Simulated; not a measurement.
F$_{2}$Mg, charge +1, doublet, geometry from GFN2-xTB (such geometries of metal compounds can be far from the true shape) (a state made from the parent by changing its charge; the spin is typed, not shown lowest).

Input for the program:
Input:
```yaml
crystal:
  periodic: [false, false, false]
  atoms:
    - {symbol: Mg, position_ang: [0.02084867, -0.00292335, -0.00700014]}
    - {symbol: F, position_ang: [-0.22416534, 1.32081815, -1.17235055]}
    - {symbol: F, position_ang: [0.19636712, -1.31692035, 1.18168407]}
basis:
  gaussian:
    orbitals: 6-31G__.json
hamiltonian:
  xc: b3lyp5
total_charge: 1
magnetization: {spin_polarized: true, initial_magnetization: 1}
accuracy: high
```
The basis file holds 6-31G** in the JSON format of the Basis Set Exchange.

Question: What total energy does B3LYP5/6-31G** in the program give?

Answer: -399.3239 Eh

Question: Estimate the number of basis functions that B3LYP5/6-31G** returns for this input.

Answer: 49

Question: Predict the <S^2> from B3LYP5/6-31G**.

Answer: 0.757
